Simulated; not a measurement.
Basis-set extrapolation for C8H10O (`CCOc1ccccc1`) (PBE0-D4/def2-TZVP geometry, frozen core). Multiplicity 1, RHF reference.

|  | def2-TZVPP | def2-QZVPP |
| --- | --- | --- |
| HF | -383.768123 | -383.784839 |
| MP2 correlation | -1.525771 | -1.626151 |
| CCSD(T) correlation | -1.644626 | not run |

Energies in hartree. Use E(X) = E(∞) + A·exp(−7.88·√X) for Hartree–Fock and E(X) = E(∞) + B·X^(−2.97) for correlation, with X = 3 and 4, and add CCSD(T) minus MP2 of the smaller set to the MP2 limit.

What is the CCSD(T) energy at the basis-set limit?

HF limit: -383.784839 + (-0.016716) × 0.13774 = -383.78714. MP2 limit: -1.626151 + (-0.100380) × 0.74074 = -1.70051. Higher-order term: -1.644626 − (-1.525771) = -0.11885. Total: -385.60650 hartree, 508.7 kJ/mol below CCSD(T)/def2-TZVPP.

Wall time of a run on this molecule: CCSD(T)/def2-TZVPP single point, 32 s. It ran on one NVIDIA H100 GPU, with 2 threads of AMD EPYC 7R13. Shared host and GPU; development build.
